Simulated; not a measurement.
Reaction (ligand exchange at a B–S bond): `CB(S)Br` + NH₃ → `CB(N)Br` + H₂S

Program: an electronic-structure code. Geometries: PBE0-D4/def2-TZVP. ΔE: electronic, gas phase. CCSD(T)/CBS is the MP2 limit (def2-TZVPP, def2-QZVPP) plus CCSD(T) − MP2 in def2-TZVPP, frozen cores. This one scheme is used for every species. DFT in def2-TZVPP. For Br outer-core shells are correlated without core-valence functions, which leaves a few kJ/mol of doubt a bond. Scalar relativity is left out up to krypton. One conformer a species, not always the lowest.

```tsv
level	ΔE (eV)
r2SCAN-D4	-0.51
CAM-B3LYP-D4	-0.63
ωB97M-V	-0.57
BHLYP	-0.64
MP2/def2-SVP	-0.61
CCSD(T)/def2-SVP	-0.63
CCSD/def2-TZVPP	-0.57
CCSD/CBS(def2)	-0.55
```

Q: What does CCSD(T)/CBS give? (Best estimate.)

A: the program gave: -0.51 eV. The listed levels differ from it by 0.00, -0.12, -0.06, -0.13, -0.10, -0.12, -0.06, -0.04 eV.

Largest T1 diagnostic among the species: 0.011.

At CCSD(T), def2-SVP lies −0.12 eV from the extrapolated value and def2-TZVPP −0.02 eV. In def2-TZVPP, CCSD(T) changes the Hartree–Fock value by +0.15 eV (the triples alone add +0.04 eV) and MP2 changes it by +0.19 eV.

CCSD(T)/CBS has its own doubt, a few kJ/mol and more with outer-core shells, so smaller differences from it don't rank the levels.

Wall-clock times of runs on species here (3 to 9 atoms): PBE0-D4/def2-TZVPP single point (4 runs), 0.25 to 5.5 s each on 2 to 4 threads; PBE0-D4/def2-TZVP vibrational analysis (4 runs), 2.9 to 79 s each on 2 to 4 threads, plus one NVIDIA H100 GPU for one of the runs. They ran on AMD EPYC 7B13 or AMD EPYC 7R13 (where recorded). Some hosts and some GPUs were shared with other jobs. The program was a development build.
